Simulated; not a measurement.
One start relaxed at several levels (unnamed code in def2-TZVP with def2 ECPs; the program runs unrestricted): OsS, multiplicity 7.

```xyz
2

Os    -0.0131    -0.0213    -1.1531
S      0.0131     0.0213     1.1531
```
Charge 0, spin multiplicity 7.

Bonds are judged by distance (1.2 times the sum of covalent radii, 1.32 for bridging hydrogen, 1.5 where pieces are held stiffly; atoms across a flat four-ring of two O, N, S or halogen bridges, and doubly bridged s-block atoms, are not joined).

The multiplicity alone is fixed; the levels may sit in different spatial states. CCSD(T) was run as well and is left out as doubtful (T1 = 0.046).

| level | first stationary point | lowering from it (kcal/mol) | final structure | point group | Os–S bonds (Å) | lowest mode (cm⁻¹) | rough cost (core-s, shared machine) |
|---|---|---|---|---|---|---|---|
| PBE | minimum | 0.0 | same bonds | C∞v | 2.209 | 416 | 90 |
| r2SCAN | minimum | 0.0 | same bonds | C∞v | 2.195 | 437 | 80 |
| B3LYP (VWN5) | minimum | 0.0 | same bonds | C∞v | 2.220 | 411 | 60 |
| PBE0 | minimum | 0.0 | same bonds | C∞v | 2.183 | 449 | 50 |

Spin–orbit coupling is left out, which matters for heavy atoms.
PBE: At this level the state lies 33.9 kcal/mol above the end found at multiplicity 5.
PBE: At the end point <S²> = 12.00.
r2SCAN: At this level the state lies 25.2 kcal/mol above the end found at multiplicity 5.
r2SCAN, B3LYP (VWN5), PBE0: At the end point <S²> = 12.01.
B3LYP (VWN5): At this level the state lies 36.2 kcal/mol above the end found at multiplicity 5.
PBE0: At this level the state lies 28.6 kcal/mol above the end found at multiplicity 5.
